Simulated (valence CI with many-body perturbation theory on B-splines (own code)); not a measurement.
Level structure of Hs36+

Calculated by configuration interaction combined with many-body perturbation theory (CI+MBPT): four valence electrons over a frozen Dirac-Fock core [Xe] 4f14, radial functions for each j: 7 s, 7 p, 8 d, 6 f, 4 g, 1 h, with the one-electron correlation potential Σ1, the two-electron term Σ2, the three-electron term Σ3, Breit, model QED; selected CI, second order for the rest, scaled by the run's own slope (own B-spline code, finite nucleus).

No measured spectrum was set against this ion. As an estimate, large intervals hold to a few tenths of a per cent, small ones and those within an open d or f shell to about a per cent. Only levels of the ground parity were solved; by the run's estimate the other parity begins above the list, which can be wrong where configurations are misplaced.

Levels 1 to 31 of 31, with energies above the lowest level, (5d3/2^4) J=0. "Leading %" is the weight of the configuration and term that name the level; weights of strongly mixed levels are sums over their largest components and can fall short, so below about 35 % the name and the second component can differ from the true leading terms, or belong to a minority configuration. In the jj column 3d3/2^4 stands for four electrons in 3d with j = 3/2. Lifetimes count E1, E2, E3, M1 and M2 decay at the calculated energies, and are blank where another channel may lead or the interval is too uncertain; long ones can be off by a factor of two.

```
No.  Configuration  Term  J  E (cm⁻¹)  Leading %  Lifetime               Leading jj  Second component
  1            5d4    3P  0         0         61                     5d3/2^4 (99 %)       24 % 5d4 5D
  2            5d4    5D  1    232960         55   3.35 μs     5d3/2^3 5d5/2 (99 %)       45 % 5d4 3P
  3            5d4    3F  4    265140         27               5d3/2^3 5d5/2 (99 %)       26 % 5d4 1G
  4            5d4    5D  2    271530         26    565 μs     5d3/2^3 5d5/2 (98 %)       20 % 5d4 1D
  5            5d4    3F  3    278860         31   45.3 ms     5d3/2^3 5d5/2 (98 %)       20 % 5d4 3G
  6            5d4    5D  2    487270         59   2.00 μs   5d3/2^2 5d5/2^2 (98 %)       14 % 5d4 3P
  7            5d4    5D  0    488270         67   1.49 μs   5d3/2^2 5d5/2^2 (99 %)       24 % 5d4 1S
  8            5d4    3H  4    497670         40   3.32 μs   5d3/2^2 5d5/2^2 (99 %)       32 % 5d4 5D
  9            5d4    5D  3    500100         48   3.34 μs   5d3/2^2 5d5/2^2 (98 %)       28 % 5d4 3G
 10            5d4    3H  5    511780         66   6.79 μs  5d3/2^2 5d5/2^2 (100 %)       34 % 5d4 3G
 11            5d4    1I  6    521480         56   4.06 ms  5d3/2^2 5d5/2^2 (100 %)       44 % 5d4 3H
 12            5d4    3D  1    521800         45   3.64 μs   5d3/2^2 5d5/2^2 (98 %)       38 % 5d4 3P
 13            5d4    3F  3    528890         45   5.26 μs   5d3/2^2 5d5/2^2 (99 %)       22 % 5d4 3G
 14            5d4    3G  4    533380         51             5d3/2^2 5d5/2^2 (99 %)       41 % 5d4 1G
 15            5d4    3F  2    535590         34   10.8 μs   5d3/2^2 5d5/2^2 (99 %)       29 % 5d4 3P
 16            5d4    3F  2    565940         54   3.10 μs   5d3/2^2 5d5/2^2 (99 %)       28 % 5d4 3P
 17            5d4    3F  4    577460         64   11.3 μs   5d3/2^2 5d5/2^2 (99 %)       30 % 5d4 1G
 18            5d4    1D  2    607960         50   49.5 μs   5d3/2^2 5d5/2^2 (98 %)       24 % 5d4 3P
 19            5d4    1S  0    648890         55   11.3 μs   5d3/2^2 5d5/2^2 (95 %)       44 % 5d4 3P
 20            5d4    5D  4    753230         42   1.65 μs     5d3/2 5d5/2^3 (98 %)       23 % 5d4 3H
 21            5d4    3F  3    755040         39   1.48 μs     5d3/2 5d5/2^3 (99 %)       36 % 5d4 5D
 22            5d4    3D  1    767010         44   1.22 μs     5d3/2 5d5/2^3 (99 %)       30 % 5d4 3P
 23            5d4    3G  5    773400         66   2.95 μs    5d3/2 5d5/2^3 (100 %)       34 % 5d4 3H
 24            5d4    3H  6    776370         56   3.56 μs    5d3/2 5d5/2^3 (100 %)       44 % 5d4 1I
 25            5d4    3F  2    790350         45   1.93 μs     5d3/2 5d5/2^3 (98 %)       36 % 5d4 3P
 26            5d4    3D  3    795820         36   2.54 μs     5d3/2 5d5/2^3 (99 %)       28 % 5d4 1F
 27            5d4    1S  0    812080         67   3.24 μs     5d3/2 5d5/2^3 (94 %)       28 % 5d4 3P
 28            5d4    3P  1    828210         86   2.15 μs     5d3/2 5d5/2^3 (99 %)       10 % 5d4 3D
 29            5d4    3F  3    830160         62   2.95 μs    5d3/2 5d5/2^3 (100 %)       34 % 5d4 1F
 30            5d4    1G  4    833040         61   2.82 μs     5d3/2 5d5/2^3 (99 %)       25 % 5d4 3F
 31            5d4    1D  2    839060         53   3.00 μs     5d3/2 5d5/2^3 (96 %)       27 % 5d4 3P
```

The ionisation energy to 5d3 2D_3/2 of the next ion comes out as 1255.1 eV (NIST: 1253 ± 5 eV (theoretical)). All 31 levels together are meant to be complete up to 872630 cm⁻¹.

Time and hardware: the calculation behind this took 92 s (wall time) on one thread of AMD EPYC 7R43 (Zen 3). The host was shared, so the time is rough.
